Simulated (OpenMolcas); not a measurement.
Ionisation energies of protactinium

```yaml
Program: OpenMolcas
Basis: ANO-RCC-VDZP [8s7p5d3f1g]
Scalar_Hamiltonian: DKH2, point nucleus
Spin-orbit_coupling: RASSI with atomic mean-field integrals over the reference wave functions, term energies averaged over their components
```

Active shells in each charge state: the valence f shell, with orbitals averaged over the low states. Where CASPT2's correlated closed shells are named, they are those of the first ion.

A. CASSCF
B. SS-CASPT2, IPEA 0.25 Eh, imaginary shift 0.1 Eh (closed shells correlated: 6s 6p)
C. SS-CASPT2, IPEA 0.25 Eh, imaginary shift 0.1 Eh (closed shells correlated: 5d 6s 6p)
D. SS-CASPT2, IPEA 0 Eh, imaginary shift 0.1 Eh (closed shells correlated: 6s 6p)

Energies in eV between the lowest computed levels, named as in B; reference values from the NIST Atomic Spectra Database with their kind.

| From | To | A | B | C | D | Spin-orbit share in B | Reference |
| --- | --- | --- | --- | --- | --- | --- | --- |
| Pa3+ 5f² ³H₄ | Pa4+ 5f ²F°_5/2 | 29.353 | 30.512 | 30.704 | 30.637 | +0.284 | 30.900 (semi-empirical) |
| Pa4+ 5f ²F°_5/2 | Pa5+ 6p⁶ ¹S₀ | 43.356 | 44.271 | 44.362 | 44.294 | +0.454 | 44.300 (theoretical) |

The lowest level within the active space need not be the ion's true ground level.

° marks odd parity.

Time and hardware: the OpenMolcas run behind this took 1.8 min (wall time) on one thread (processor not recorded). The command was `pymolcas a.inp > a.log`.
